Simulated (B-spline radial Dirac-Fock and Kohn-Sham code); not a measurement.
## Ionisation of each subshell: Np⁴⁸⁺

System: neptunium as Np⁴⁸⁺, [Kr] 4d9; nuclear rms radius 5.7436 fm (A = 237).

These are calculated numbers from a radial finite-basis atomic code; the model is Dirac-Fock ΔSCF + Breit + QED. Correlation energy is missing from these numbers. Energies are counted from the vacuum level. Not every subshell is listed.

All terms are in eV, carry their sign (relaxation lowers the binding energy) and add up to the binding energy; ⟨r⟩ is the mean radius of the orbital in the initial state.

```
subshell  −ε (Koopmans)  relaxation    Gaunt  retardation      QED  binding energy  ⟨r⟩ (bohr)
      1s       121829.5      -74.06  -553.61        53.79  -266.16        120989.5       0.013
      2s        24898.5      -32.42   -69.23         5.55   -44.34         24758.1       0.056
   2p1/2        24072.0      -38.16  -115.55        11.11    -3.71         23925.7       0.045
   2p3/2        20028.9      -32.07   -73.58        17.49    -5.85         19934.9       0.055
      3s         8060.7       -9.85   -14.82         1.23   -10.63          8026.6       0.144
   3p1/2         7690.2      -11.04   -24.08         1.93    -1.22          7655.8       0.135
   3p3/2         6728.9       -8.99   -15.21         3.72    -1.64          6706.8       0.153
   3d3/2         6154.2      -11.41   -10.88         1.01     0.71          6133.6       0.132
      4s         3546.1       -1.74    -4.64         0.47    -3.31          3536.9       0.296
   4p1/2         3375.8       -1.89    -7.30         0.65    -0.36          3366.9       0.291
   4p3/2         3074.9       -1.50    -4.57         1.22    -0.52          3069.5       0.319
      4d         2774.8       -1.63    -2.59         0.41     0.11          2771.1       0.315
```

For the deepest level, K (1s), the Breit terms make up -0.413 % of the binding energy, QED -0.220 % and orbital relaxation -0.061 %.

Going to the tabulated ground configuration of the next ion removes an electron from N4,5 (4d), computed at 2771.1 eV. NIST lists 2745 ± 4 eV as the ionisation energy of this species (theoretical), -26.11 eV from the computed value. Where a p, d or f shell is open in either ion the computed value averages over both j values and all terms, while the table refers to the lowest levels; that difference holds spin-orbit splitting (largest in heavy or highly charged ions), term energies where several electrons share open shells, and correlation, and it can reach 10 % or more.
